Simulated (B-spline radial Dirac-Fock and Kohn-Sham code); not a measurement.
Elastic electron scattering at 100 eV, Yb to Rn

Model: relativistic (Dirac) partial waves in the static field of the Dirac-Fock atom with Furness-McCarthy exchange, without polarisation or absorption potentials. Program: a B-spline atomic structure program. Below a few hundred eV the neglected polarisation potential matters, most of all at small angles. σ_tr1 and σ_tr2 weight the cross section with 1 − P₁ and 1 − P₂ of cos θ; "backward" is the share scattered beyond 90°.

```csv
Z,element,σ (a₀²),σ_tr1 (a₀²),σ_tr2 (a₀²),backward (%),dσ/dΩ at 90° (a₀²/sr)
70,Yb,35.5,3.99,6.45,3.5,0.162
71,Lu,38.6,4.30,7.59,2.9,0.215
72,Hf,39.5,4.59,8.61,2.7,0.292
73,Ta,39.6,4.92,9.56,2.6,0.389
74,W,39.3,5.27,10.4,2.8,0.499
75,Re,38.6,5.65,11.2,3.1,0.613
76,Os,37.7,6.05,11.9,3.5,0.725
77,Ir,36.6,6.46,12.5,4.2,0.826
78,Pt,33.2,6.60,12.3,5.3,0.877
79,Au,32.2,7.01,12.6,6.3,0.932
80,Hg,32.9,7.70,13.5,7.1,1.02
81,Tl,35.1,8.57,14.7,7.5,1.13
82,Pb,34.8,9.47,15.7,8.7,1.24
83,Bi,33.4,10.4,16.5,10,1.37
84,Po,31.2,11.2,16.9,13,1.48
85,At,28.8,12.0,17.0,16,1.58
86,Rn,26.5,12.8,16.8,20,1.64
```

Values without a named source are computed, but for edge energies of neutral atoms, which are taken from tables.
